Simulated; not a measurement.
Reactions of ClH3SSn, SMILES `[SH][SnH2][Cl]`.

Isolated molecules relaxed with PBE0-D4/def2-TZVP; ΔE leaves out vibrations. CCSD(T)/CBS adds triple-zeta CCSD(T) − MP2 to the extrapolated MP2 energy (def2 sets, frozen cores). This one scheme is used for every species. No spin–orbit coupling; open shells (•) take unrestricted orbitals. Elements past krypton have def2 core potentials. For Sn outer-core shells are correlated without core-valence functions, which leaves a few kJ/mol of doubt a bond. One conformer a species, not always the lowest.

Q: Order these by ΔE at CCSD(T)/CBS, lowest first. (An estimate is asked.)
A. `[SH][SnH2][Cl]` + H₂O → `[OH][SnH2][Cl]` + H₂S
B. `[SH][SnH2][Cl]` + HCl → `[Cl][SnH2][Cl]` + H₂S
C. `[SH][SnH2][Cl]` → `[SH]`• + `[Cl][SnH2]`•
D. `[SH][SnH2][Cl]` + PH₃ → `[PH2][SnH2][SH]` + HCl
E. `[SH][SnH2][Cl]` + `FCS` → `FC[S][SnH2][Cl]` + H₂S
F. `[SH][SnH2][Cl]` + H₂S → `[SH][SnH2][SH]` + HCl
G. `[SH][SnH2][Cl]` + CH₃OH → `C[O][SnH2][SH]` + HCl

A: B (-25.9 kJ/mol), E (-1.0 kJ/mol), F (+30.8 kJ/mol), A (+41.7 kJ/mol), D (+54.6 kJ/mol), G (+74.6 kJ/mol), C (+327.7 kJ/mol).

Largest T1 diagnostic: 0.015, for `[Cl][SnH2]`•.

Wall times of runs on species here: PBE0-D4/def2-TZVP vibrational analysis (13 runs), 0.8 s to 1.9 min each. They ran on 2 threads of various AMD EPYC and Arm Neoverse processors (where recorded). Some shared hosts; development build.
